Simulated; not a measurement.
Species: Cs4+. Configuration: [Kr] 4d10 5s2 5p3.

Method: Dirac Kohn-Sham, BP86, spin-unpolarised, spherical densities, finite nucleus; open shells are shared between the two j in proportion to 2j + 1; Fermi nuclear charge, rms radius 4.8041 fm; computed with a radial shooting solver on a logarithmic mesh with Libxc functionals.

Energy parts (eV):
part                      energy
total                 -211903.85
kinetic                225651.25
electron-nucleus      -513032.20
Hartree                 80717.65
exchange-correlation    -5240.56

Orbitals (lengths in bohr, moments of r in powers of bohr; <r^-3> diverges for s and p1/2; r(90%) holds 90 % of the orbital's charge):
1s1/2: occ. 2; eigenvalue (eV) -35819.32; r(90%) 0.0470; <1/r> 59.40; <r> 0.02611; small-component weight 4.12e-02
2s1/2: occ. 2; eigenvalue (eV) -5653.826; r(90%) 0.173; <1/r> 13.92; <r> 0.1117; small-component weight 8.86e-03
2p1/2: occ. 2; eigenvalue (eV) -5321.984; r(90%) 0.154; <1/r> 13.90; <r> 0.09402; small-component weight 8.90e-03
2p3/2: occ. 4; eigenvalue (eV) -4969.545; r(90%) 0.162; <1/r> 12.73; <r> 0.09991; <r^-3> 5926; small-component weight 8.41e-03
3s1/2: occ. 2; eigenvalue (eV) -1210.304; r(90%) 0.439; <1/r> 4.990; <r> 0.2987; small-component weight 2.66e-03
3p1/2: occ. 2; eigenvalue (eV) -1071.601; r(90%) 0.434; <1/r> 4.901; <r> 0.2887; small-component weight 2.60e-03
3p3/2: occ. 4; eigenvalue (eV) -1004.060; r(90%) 0.450; <1/r> 4.612; <r> 0.3004; <r^-3> 1163; small-component weight 2.47e-03
3d3/2: occ. 4; eigenvalue (eV) -760.2013; r(90%) 0.426; <1/r> 4.470; <r> 0.2713; <r^-3> 188.0; small-component weight 2.35e-03
3d5/2: occ. 6; eigenvalue (eV) -745.8626; r(90%) 0.431; <1/r> 4.396; <r> 0.2750; <r^-3> 172.7; small-component weight 2.31e-03
4s1/2: occ. 2; eigenvalue (eV) -263.5270; r(90%) 0.999; <1/r> 2.037; <r> 0.6940; small-component weight 7.90e-04
4p1/2: occ. 2; eigenvalue (eV) -213.7036; r(90%) 1.05; <1/r> 1.931; <r> 0.7195; small-component weight 7.27e-04
4p3/2: occ. 4; eigenvalue (eV) -199.8763; r(90%) 1.09; <1/r> 1.837; <r> 0.7468; <r^-3> 238.7; small-component weight 6.85e-04
4d3/2: occ. 4; eigenvalue (eV) -118.7481; r(90%) 1.25; <1/r> 1.606; <r> 0.8259; <r^-3> 30.89; small-component weight 5.46e-04
4d5/2: occ. 6; eigenvalue (eV) -116.4394; r(90%) 1.26; <1/r> 1.583; <r> 0.8359; <r^-3> 28.13; small-component weight 5.35e-04
4f5/2: occ. 0; eigenvalue (eV) -31.0333; r(90%) 2.34; <1/r> 0.9710; <r> 1.365; <r^-3> 2.372; small-component weight 2.22e-04
4f7/2: occ. 0; eigenvalue (eV) -30.8725; r(90%) 2.35; <1/r> 0.9640; <r> 1.374; <r^-3> 2.316; small-component weight 2.19e-04
5s1/2: occ. 2; eigenvalue (eV) -66.1350; r(90%) 2.33; <1/r> 0.8071; <r> 1.638; small-component weight 1.78e-04
5p1/2: occ. 1; eigenvalue (eV) -52.5587; r(90%) 2.60; <1/r> 0.7233; <r> 1.810; small-component weight 1.47e-04
5p3/2: occ. 2; eigenvalue (eV) -50.3825; r(90%) 2.68; <1/r> 0.6955; <r> 1.871; <r^-3> 37.74; small-component weight 1.39e-04
5d3/2: occ. 0; eigenvalue (eV) -31.2643; r(90%) 3.45; <1/r> 0.5400; <r> 2.382; <r^-3> 3.797; small-component weight 9.04e-05
5d5/2: occ. 0; eigenvalue (eV) -30.9813; r(90%) 3.48; <1/r> 0.5352; <r> 2.402; <r^-3> 3.491; small-component weight 8.93e-05
6s1/2: occ. 0; eigenvalue (eV) -26.3941; r(90%) 4.74; <1/r> 0.3909; <r> 3.370; small-component weight 5.84e-05
6p1/2: occ. 0; eigenvalue (eV) -22.0229; r(90%) 5.34; <1/r> 0.3469; <r> 3.792; small-component weight 4.79e-05

The highest occupied level is 5p3/2 at -50.383 eV. For comparison, the ionisation energy in NIST's Atomic Spectra Database is 56 eV (theoretical). In exact Kohn-Sham theory the highest level is minus the ionisation energy, but local and semilocal functionals leave it too shallow, through self-interaction and a potential that decays too fast; potentials with the right tail come closer. The density falls to 0.001 e/bohr^3 at r = 3.41 bohr.

Beside tabulated values, note that spin-unpolarised runs miss the spin-polarisation part of the exchange energy of open shells.

Timing: the run behind this took 0.14 s of wall time on one thread (processor not recorded).
